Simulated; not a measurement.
P4+, 11 electrons, occupied as [Ne] 3s1 (the NIST ground configuration).

Method: non-relativistic Kohn-Sham, LDA (Slater exchange, Perdew-Wang correlation), spin-unpolarised, spherical densities, point nucleus; computed with a radial shooting solver on a logarithmic mesh with Libxc functionals.

Energy parts (eV):
| part | energy |
|---|---|
| total | -9139.229 |
| kinetic | 9121.201 |
| electron-nucleus | -21167.392 |
| Hartree | 3461.797 |
| exchange-correlation | -554.835 |

Orbitals (lengths in bohr, moments of r in powers of bohr; r(max) is where P^2 peaks):
orbital,occ.,eigenvalue (eV),r(max)
1s,2,-2128.285,0.06823
2s,2,-228.2707,0.4208
2p,6,-180.7877,0.3528
3s,1,-58.5298,1.429

The highest occupied level is 3s at -58.530 eV. The density falls to 0.001 e/bohr^3 at r = 2.76 bohr. The electron density at the nucleus is 2172 e/bohr^3. Virial ratio -V/T = 2.00198. Summed over all electrons, <r^2> = 5.334 bohr^2, which gives a Langevin (diamagnetic) susceptibility term of -4.22 x 10^-6 cm^3/mol. For comparison, the ionisation energy in NIST's Atomic Spectra Database is 65.025 eV (measured). In exact Kohn-Sham theory the highest level is minus the ionisation energy, but local and semilocal functionals leave it too shallow, through self-interaction and a potential that decays too fast; potentials with the right tail come closer.

Beside tabulated values, note that spin-unpolarised runs miss the spin-polarisation part of the exchange energy of open shells.

Cost: the calculation behind this took 0.11 s (wall time) on one thread (processor not recorded).
